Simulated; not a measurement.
Trial structure: TiCl2(OH), ligands placed rigidly round Ti1: T-shaped.

```xyz
5

Ti    -0.8606     0.0004     0.0014
Cl    -0.8606     0.0004     2.1169
Cl    -0.8606     0.0004    -2.1120
O      0.8127     0.0004     0.0014
H      1.7691    -0.0017    -0.0077
```
Charge 0, spin multiplicity 2.

The numbers are results of PBE/def2-TZVP, unrestricted, not measurements.

After 8 energy evaluations the energy has fallen by 37.1 kcal/mol and the intended bonds are there, in a shape that is trigonal planar. The end point (C2v): first-order saddle, 83i cm⁻¹. The lowest imaginary mode moves mainly H5. The symmetry of the start probably held the run here.
A push along the imaginary mode changes the energy by only -0.01 kcal/mol: the bonds are those of the previous point, in a shape that is trigonal planar (now against before: sorted bond angles differing by up to 17°). The end point (Cs): minimum.

Final geometry:
Bond lengths (Å): Ti1–Cl2 2.217, Ti1–Cl3 2.214, Ti1–O4 1.775, O4–H5 0.966; angles (°): Cl2–Ti1–Cl3 121.2, Cl2–Ti1–O4 118.8, Cl3–Ti1–O4 120.1, Ti1–O4–H5 162.5.

At the end point <S²> = 0.75. The multiplicity was held at 2; other spin states were not compared, and one may lie lower. Bonds are judged by distance (1.2 times the sum of covalent radii, 1.32 for bridging hydrogen, 1.5 where pieces are held stiffly; atoms across a flat four-ring of two O, N, S or halogen bridges, and doubly bridged s-block atoms, are not joined).
